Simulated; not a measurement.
CH₃AlCl₂O⁺, that is AlCl2(OMe) with one electron fewer. Total charge 1; doublet. Geometry r2SCAN-D4/def2-SVP, that of the neutral singlet; atoms count from 1.

Cartesian coordinates in Å:
```
Al 0.583 1.306 0.564
Cl 0.704 2.457 -1.178
Cl 1.191 2.101 2.389
O -0.003 -0.265 0.525
C -0.511 -1.197 -0.389
H -1.527 -1.507 -0.089
H 0.125 -2.100 -0.404
H -0.562 -0.797 -1.418
```

Problem. Estimate the Mulliken populations from the PBE0/def2-TZVP orbitals of the program.

Solution. 
```csv
atom,charge (e),spin (α − β)
Al1,0.63,-0.04
Cl2,-0.02,0.17
Cl3,0.01,0.18
O4,-0.06,0.51
C5,-0.23,0.03
H6,0.24,0.09
H7,0.22,0.03
H8,0.20,0.03
```
Mulliken values and Mayer orders depend strongly on the basis.

Problem. Where does the spin sit?

Solution. Summed by element: Al -0.04, Cl 0.35, O 0.51, C 0.03, H 0.15, of 1 unpaired in all. Largest on single atoms: O4 0.51, Cl3 0.18, Cl2 0.17.

Problem. And the Mayer bond orders between bonded heavy atoms (over 0.3)?

Solution. Al1–Cl2 1.29 (2.09 Å); Al1–Cl3 1.31 (2.08 Å); Al1–O4 1.03 (1.68 Å); O4–C5 0.99 (1.40 Å).
